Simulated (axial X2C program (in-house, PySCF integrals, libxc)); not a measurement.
**Which molecule has these constants?**

All values come from calculations with an axial X2C code built on PySCF integrals, spin-free (one-electron X2C) or two-component (2c: spin–orbit coupling with atomic mean-field Coulomb and Gaunt terms, which also bring small scalar terms), in Dyall basis sets with cores contracted in-house; open shells are unrestricted.

A two-component PBE0 calculation in a Dyall 3-zeta basis gave Re = 4.076 Å, ωe = 72.0 cm⁻¹, De = 0.14 eV, dipole magnitude 0.19 D, Ω = 0.

Task: Which molecule is it?
A. MgSr
B. MgBa
C. MgRa

Result: A. The others have MgBa 4.226 Å and 69.4 cm⁻¹ (Ω = 0); MgRa 4.370 Å and 61.3 cm⁻¹ (Ω = 0).

Each entry is the lowest single determinant of a limited PBE0 search at one distance. De goes to single-determinant-based atoms at the same level (for ions the charge split of lowest energy) and is withheld (n/a) where an atom does not fit its ground term or J level. Main or longest-lived isotopes.

Timing: 3 timed runs behind this (inputs of 2 atoms) needed 3.4 to 8.6 s of wall time each, on one thread of various Arm Neoverse and Intel Xeon processors. The hosts were shared with other jobs, which can slow a run.
